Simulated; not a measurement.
C₁₂H₂₈Al₂Cl₂⁺, that is (iPr2Al-mu-Cl)2 with one electron fewer, relaxed as a doublet with UKS r2SCAN-D4/def2-SVP, starting from the r2SCAN-D4/def2-SVP geometry of the neutral singlet. Force threshold 0.03 eV/Å.

Start:

| atom | x (Å) | y (Å) | z (Å) |
| --- | --- | --- | --- |
| Al1 | -0.767 | 1.092 | 0.749 |
| C2 | -0.786 | 0.830 | 2.699 |
| C3 | -2.194 | 0.475 | 3.201 |
| C4 | -0.236 | 2.071 | 3.418 |
| C5 | -1.519 | 2.653 | -0.187 |
| C6 | -0.520 | 3.823 | -0.153 |
| C7 | -2.026 | 2.407 | -1.612 |
| Cl8 | -1.445 | -0.906 | -0.264 |
| Al9 | 0.778 | -1.364 | -0.832 |
| C10 | 0.943 | -1.390 | -2.791 |
| C11 | 0.343 | -0.175 | -3.506 |
| C12 | 0.370 | -2.704 | -3.347 |
| C13 | 1.477 | -2.743 | 0.382 |
| C14 | 2.979 | -2.949 | 0.121 |
| C15 | 1.202 | -2.497 | 1.870 |
| Cl16 | 1.416 | 0.734 | -0.026 |
| H17 | -0.117 | -0.023 | 2.926 |
| H18 | -2.921 | 1.279 | 2.985 |
| H19 | -2.581 | -0.450 | 2.742 |
| H20 | -2.207 | 0.326 | 4.297 |
| H21 | -0.222 | 1.932 | 4.515 |
| H22 | 0.796 | 2.313 | 3.110 |
| H23 | -0.857 | 2.965 | 3.222 |
| H24 | -2.390 | 2.942 | 0.442 |
| H25 | -0.176 | 4.064 | 0.868 |
| H26 | 0.379 | 3.600 | -0.756 |
| H27 | -0.965 | 4.746 | -0.571 |
| H28 | -2.479 | 3.321 | -2.041 |
| H29 | -2.785 | 1.608 | -1.660 |
| H30 | -1.203 | 2.112 | -2.286 |
| H31 | 2.038 | -1.393 | -2.983 |
| H32 | 0.782 | 0.774 | -3.154 |
| H33 | 0.503 | -0.226 | -4.599 |
| H34 | -0.747 | -0.112 | -3.343 |
| H35 | 0.837 | -3.596 | -2.893 |
| H36 | 0.517 | -2.781 | -4.440 |
| H37 | -0.719 | -2.778 | -3.169 |
| H38 | 0.953 | -3.678 | 0.089 |
| H39 | 3.390 | -3.771 | 0.737 |
| H40 | 3.561 | -2.044 | 0.373 |
| H41 | 3.195 | -3.196 | -0.933 |
| H42 | 1.694 | -1.572 | 2.221 |
| H43 | 0.125 | -2.399 | 2.085 |
| H44 | 1.588 | -3.323 | 2.497 |

| step | energy (eV) | largest force component (eV/Å) | SCF passes |
| --- | --- | --- | --- |
| 1 | -51106.7544 | 1.267 | 42 |
| 2 | -51106.9190 | 0.355 | 28 |
| 3 | -51106.9408 | 0.153 | 25 |
| 4 | -51106.9458 | 0.055 | 26 |
| 5 | -51106.9468 | 0.064 | 26 |
| 6 | -51106.9484 | 0.039 | 29 |
| 7 | -51106.9493 | 0.035 | 26 |
| 8 | -51106.9498 | 0.035 | 31 |
| 9 | -51106.9504 | 0.020 | 24 |

Force components are those of the run's own axes.

End:

```csv
atom,x (Å),y (Å),z (Å)
Al1,-0.743,1.039,0.720
C2,-0.880,0.906,2.727
C3,-2.328,0.650,3.112
C4,-0.253,2.130,3.373
C5,-1.544,2.681,-0.119
C6,-0.521,3.807,-0.022
C7,-2.027,2.398,-1.535
Cl8,-1.408,-0.936,-0.219
Al9,0.812,-1.402,-0.845
C10,0.961,-1.419,-2.817
C11,0.317,-0.213,-3.497
C12,0.418,-2.759,-3.321
C13,1.542,-2.798,0.355
C14,3.021,-3.002,0.018
C15,1.293,-2.512,1.835
Cl16,1.406,0.704,0.018
H17,-0.256,0.004,2.894
H18,-2.980,1.510,2.883
H19,-2.751,-0.248,2.634
H20,-2.397,0.492,4.206
H21,-0.223,1.995,4.472
H22,0.786,2.308,3.050
H23,-0.842,3.044,3.189
H24,-2.399,2.875,0.559
H25,-0.163,3.988,1.004
H26,0.355,3.629,-0.668
H27,-0.982,4.753,-0.364
H28,-2.503,3.311,-1.944
H29,-2.778,1.595,-1.584
H30,-1.198,2.144,-2.215
H31,2.061,-1.389,-2.971
H32,0.742,0.743,-3.152
H33,0.478,-0.261,-4.590
H34,-0.774,-0.187,-3.338
H35,0.917,-3.626,-2.859
H36,0.571,-2.848,-4.412
H37,-0.668,-2.858,-3.148
H38,0.968,-3.699,0.050
H39,3.438,-3.838,0.609
H40,3.628,-2.112,0.261
H41,3.188,-3.250,-1.043
H42,1.818,-1.602,2.170
H43,0.222,-2.406,2.070
H44,1.676,-3.344,2.454
```

By distances, no bond broke or formed. The bond that changes most is Al1–Cl16, from 2.34 to 2.29 Å (atoms count from 1).

No frequencies were taken in this run, so the end may be a saddle point.

It took 54 s on 2 threads of AMD EPYC 7R13 on a shared host and a share (18 GiB) of an NVIDIA H100 80GB HBM3.
